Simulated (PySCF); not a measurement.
Someone meant to run WB97X/6-31G* run with PySCF on C$_{2}$H$_{8}$N, charge +1, singlet, at a GFN2-xTB geometry.

The PySCF input:
```python
from pyscf import gto, scf, dft

mol = gto.M(
    atom='''
C    -0.023338   -0.271784    1.230585
N     0.034590    0.545347    0.000809
C    -0.010957   -0.268915   -1.231388
H     0.819179   -0.960237    1.258291
H     0.012591    0.363547    2.113141
H    -0.946327   -0.848242    1.249543
H     0.899931    1.100480    0.005808
H     0.831804   -0.957312   -1.252223
H     0.033839    0.368471   -2.112054
H    -0.933702   -0.845316   -1.260971
H    -0.753675    1.205377   -0.002386
''',
    basis='6-31g*',
    charge=1,
    spin=0,
    verbose=3,
)

mf = dft.RKS(mol)
mf.xc = 'wb97x'
mf.omega = 0.5669
mf.kernel()
```

It wrote (shortened):

```
converged SCF energy = -135.503609860038
```

Q: Find the mistake and give the fix.

A: Omega was given in inverse ångström, but PySCF reads inverse bohr. The run ends without an error, but with the wrong result: -135.50361 Eh against -135.49067 Eh for the correct input (-8.12 kcal/mol). Mend: drop the line or give bohr^-1.
```diff
 mf.xc = 'wb97x'
-mf.omega = 0.5669
 mf.kernel()
```
